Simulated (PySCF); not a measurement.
Rn²⁺: excitation energy

Rn²⁺ [Xe] 4f14 5d10 6s2 6p4 (3P) → Rn²⁺ [Xe] 4f14 5d10 6s1 6p4 7s1 (5P), as a difference of total energies. Computed with PySCF 2.14 in aug-cc-pwCVDZ-PP with ECP60MDF, with a scalar-relativistic core potential. Correlated levels: valence and next inner shell: nothing frozen outside the core potential. The calculations carry no spin-orbit coupling.

```
                                method  excitation energy (eV)
                                   UHF                  27.774
    MP2 (valence and next inner shell)                  28.046
SCS-MP2 (valence and next inner shell)                  27.988
   CCSD (valence and next inner shell)                  27.838
CCSD(T) (valence and next inner shell)                  26.026
```

Q: How much does correlation contribute at CCSD(T) (valence and next inner shell)?

A: 26.026 − (27.774) = -1.748 eV, measured against UHF.

Spin-orbit coupling is strong in these open shells (close to jj coupling). The scalar numbers leave it out and a first-order estimate fails, so it can dominate the gap to the real levels.

The promoted electron is Rydberg-like, and one or two diffuse shells describe it only roughly, which tends to raise the upper state.

The coupled-cluster amplitudes are large for the upper state (T1 above 0.03 or a double amplitude above 0.15), so a single reference is strained.
